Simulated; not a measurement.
Stretching the Al1–H2 bond in AlH3Se (SMILES [AlH2][SeH]) (multiplicity 1 held, fragments rigid). Energies count from the point at 1.573 Å.
Geometry at that point (charge 0, multiplicity 1):
```xyz
5

Al     0.36409     0.02746    -1.55731
H     -0.69852    -0.56977    -2.55207
H      1.74544     0.64239    -1.99375
Se    -0.20120    -0.03048     0.69658
H      1.06056     0.60674     1.10718
```

R- and RO- levels are restricted; in cc, def2 and unpolarised 6-31G sets they are followed outwards from rest. Active spaces are followed from a long bond inwards. Levels need not reach the same state.

Cores are frozen in the correlated methods. Filled d and f shells under p-block atoms count as core.

Codes used: the program. Values without a source in brackets are computed.

R-PBE/def2-TZVPP gives 107.44 kcal/mol for the energy at R = 5.035 Å.

Task: Where do these levels fall relative to PBE: R-r2SCAN/def2-TZVPP, R-B3LYP/def2-TZVPP, R-wB97X-V/def2-TZVPP, R-MP2/def2-TZVPP, R-CCSD(T)/def2-TZVPP, SC-NEVPT2 on CASSCF(2,2)/def2-TZVPP, FIC-MRCISD+Q on CASSCF(2,2)/def2-TZVPP.

Result: R-r2SCAN/def2-TZVPP 9.02; R-B3LYP/def2-TZVPP 11.02; R-wB97X-V/def2-TZVPP 38.24; R-MP2/def2-TZVPP 12.14; R-CCSD(T)/def2-TZVPP -30.43; SC-NEVPT2 on CASSCF(2,2)/def2-TZVPP -24.32; FIC-MRCISD+Q on CASSCF(2,2)/def2-TZVPP -20.29 kcal/mol. 4 of 7 lie above PBE; the widest gap is to R-wB97X-V/def2-TZVPP. Restricted CCSD(T) breaks down on a bond stretched this far and here falls below both multireference levels; its value reflects a failure of the method, not the bond's true energy.

Doubts at one or more of the structures used: a restricted determinant that unrestricted orbitals would lower (R-PBE/def2-TZVPP, R-r2SCAN/def2-TZVPP, R-B3LYP/def2-TZVPP, R-wB97X-V/def2-TZVPP, R-MP2/def2-TZVPP, R-CCSD(T)/def2-TZVPP); other coupled-cluster roots lie near (R-CCSD(T)/def2-TZVPP); T1 above 0.05 (R-CCSD(T)/def2-TZVPP).
